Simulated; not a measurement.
Results of a calculation; reference values are marked as such.
Q: Md4+, 97 electrons, occupied as [Rn] 5f11. Code: a radial shooting solver on a logarithmic mesh with Libxc functionals. Model: Dirac Kohn-Sham, SOGGA, spin-unpolarised, spherical densities, point nucleus; open shells are shared between the two j in proportion to 2j + 1.

Spin-orbit splittings of the eigenvalues, e(l+1/2) - e(l-1/2), with zeta = 2 splitting/(2l+1) and mean radii in bohr:

| shell | occ. | splitting (eV) | zeta (eV) | <r> j=l-1/2 | <r> j=l+1/2 |
|---|---|---|---|---|---|
| 2p | 6 | 6167 | 4111 | 0.03876 | 0.05032 |
| 3p | 6 | 1456 | 970.4 | 0.1188 | 0.1395 |
| 3d | 10 | 276.9 | 110.7 | 0.1196 | 0.1255 |
| 4p | 6 | 397.1 | 264.7 | 0.2712 | 0.3104 |
| 4d | 10 | 69.91 | 27.96 | 0.3038 | 0.3149 |
| 4f | 14 | 19.54 | 5.583 | 0.2971 | 0.3024 |
| 5p | 6 | 104.2 | 69.44 | 0.5718 | 0.6536 |
| 5d | 10 | 15.39 | 6.158 | 0.7113 | 0.7387 |
| 5f | 11 | 2.393 | 0.6836 | 0.9875 | 1.014 |
| 6p | 6 | ? | ? | 1.318 | 1.547 |

Estimate the 6p splitting.

A: 17.88 eV (zeta = 11.92 eV).

Time and hardware: the calculation behind this took 0.2 s of wall time on one thread of AMD EPYC 7R43. The host was shared with other jobs.
